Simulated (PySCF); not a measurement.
Ranking problems on computed properties.

Species are written as SMILES; each is one conformer at its optimised geometry, gas phase, non-relativistic unless stated; the electronic structure was computed with PySCF and density fitting.

Dipoles, sizes and rotational constants follow the conformer. The torsions of the flexible species, by atom-mapped SMILES:
- `[CH3:1][O:2][C:3]1=[CH:4][C:5]([CH2:6][OH:7])=[CH:8][CH2:9][CH2:10]1`: C1–O2–C3–C4 0°, C4–C5–C6–O7 167°, H–O7–C6–C5 -53°
- `[F:1][C:2]([F:3])([F:4])[CH2:5][O:6][CH2:7][C:8]([F:9])([F:10])[F:11]`: F1–C2–C5–O6 -74°, C2–C5–O6–C7 69°, C5–O6–C7–C8 161°, O6–C7–C8–F9 180°
- `[O:1]=[C:2]([CH2:3][C:4]([Cl:5])([Cl:6])[Cl:7])[SiH2:8][CH2:9][Cl:10]`: O1–C2–C3–C4 -1°, C2–C3–C4–Cl5 -60°, O1–C2–Si8–C9 98°, C2–Si8–C9–Cl10 65°
- `[O:1]=[S@@:2]1[CH:3]=[CH:4][C@@H:5]([c:6]2[cH:7][cH:8][cH:9][o:10]2)[CH2:11]1`: C4–C5–C6–C7 68°
- `[F:1][C:2]([F:3])([F:4])[CH2:5][CH2:6][n+:7]1[cH:8][s:9][cH:10][c:11]1[Cl:12]`: F1–C2–C5–C6 166°, C2–C5–C6–N7 55°, C5–C6–N7–C8 -99°
- `[CH2:1]=[C:2]([CH3:3])[C@@H:4]([CH3:5])[CH2:6][SiH:7]([F:8])[F:9]`: C1–C2–C4–C5 126°, C2–C4–C6–Si7 54°, C4–C6–Si7–F8 58°
- `[CH2:1]=[C:2]([C:3]#[C:4][CH3:5])[CH2:6][O:7][CH2:8][O:9][CH3:10]`: C1–C2–C6–O7 -2°, C2–C6–O7–C8 180°, C6–O7–C8–O9 -67°, O7–C8–O9–C10 -66°
- `[CH3:1][CH:2]([CH3:3])[O:4][C@@H:5]1[CH2:6][CH:7]=[CH:8][C:9]1=[O:10]`: C1–C2–O4–C5 -153°, C2–O4–C5–C6 -169°
- `[CH2:1][C:2](=[O:3])[NH:4][CH:5]1[CH2:6][CH2:7]1`: C1–C2–N4–C5 180°, C2–N4–C5–C6 -146°

The conformers of `C=C1CCC[C@H](C(=O)O)C1` and `C[C@@]12C=C(F)[C@@H](C=C1F)C2` aren't listed.

**Question.** Rank by HOMO–LUMO gap, lowest first (PBE0/pcSseg-1 at GFN2-xTB geometries).
A. `ClC(Cl)(CC([SiH2]CCl)=O)Cl`
B. `O=[S@@]1C=C[C@@H](C2=CC=CO2)C1`
C. `C=C1CCC[C@H](C(=O)O)C1`
D. `COC1=CC(CO)=CCC1`
E. `FC(F)(F)COCC(F)(F)F`

**Answer.** D (5.48 eV), A (5.62 eV), B (5.78 eV), C (7.34 eV), E (9.83 eV).

**Question.** By how much do the two ends of that ranking differ?

**Answer.** By 4.35 eV, between `FC(F)(F)COCC(F)(F)F` and `COC1=CC(CO)=CCC1`.

**Question.** Rank by HOMO energy, lowest first (PBE0/pcSseg-1 at GFN2-xTB geometries).
A. `C=C(C)[C@@H](C)C[SiH](F)F`
B. `FC(F)(F)CC[n+]1cscc1Cl`
C. `C=C1CCC[C@H](C(=O)O)C1`
D. `C(C(Cl)(Cl)Cl)C([SiH2]CCl)=O`
E. `O=[S@@]1C=C[C@@H](c2ccco2)C1`
F. `C[C@@]12C[C@H](C=C2F)C(=C1)F`
G. `COC1=CC(CO)=CCC1`
H. `FC(F)(F)COCC(F)(F)F`

**Answer.** B (-12.50 eV), H (-8.86 eV), A (-7.49 eV), D (-7.33 eV), C (-7.20 eV), E (-6.61 eV), F (-6.49 eV), G (-5.75 eV).

**Question.** Give the two extremes of that set in hartree.

**Answer.** `FC(F)(F)CC[n+]1cscc1Cl`: -0.459 Eh; `COC1=CC(CO)=CCC1`: -0.211 Eh.

**Question.** Rank by dipole moment, lowest first (PBE0/pcSseg-1 at GFN2-xTB geometries).
A. `CC(C)O[C@@H]1CC=CC1=O`
B. `C=C(COCOC)C#CC`
C. `C=C(C)[C@@H](C)C[SiH](F)F`
D. `O(C1CCC=C(C=1)CO)C`
E. `O=[S@@]1C=C[C@@H](c2ccco2)C1`
F. `O=C(CC(Cl)(Cl)Cl)[SiH2]CCl`

**Answer.** B (0.69 D), D (2.28 D), A (2.80 D), C (3.02 D), F (3.88 D), E (4.07 D).

**Question.** Give the two extremes of that set in atomic units.

**Answer.** `C=C(C#CC)COCOC`: 0.27 au; `O=[S@@]1C=C[C@@H](c2ccco2)C1`: 1.60 au.

**Question.** Rank by smallest rotational constant, highest first (GFN2-xTB).
A. `[CH2]C(=O)NC1CC1` [radical]
B. `COC1=CC(CO)=CCC1`
C. `[CH]1CC=CCC1` [radical]
D. `FC(F)(F)CC[N+]1=CSC=C1Cl`

**Answer.** C (2.632 GHz), A (1.381 GHz), B (0.627 GHz), D (0.437 GHz).

**Question.** By how much do the two ends of that ranking differ?

**Answer.** By 2.195 GHz, between `[CH]1CC=CCC1` [doublet state] and `FC(F)(F)CC[n+]1cscc1Cl`.

Run times: 12 timed runs behind this (inputs of 15 to 22 atoms) took 35 s to 2.2 min of wall time each (median 55 s), on one thread of various AMD EPYC, Arm Neoverse and Intel Xeon processors (where recorded). Some hosts were shared with other jobs.
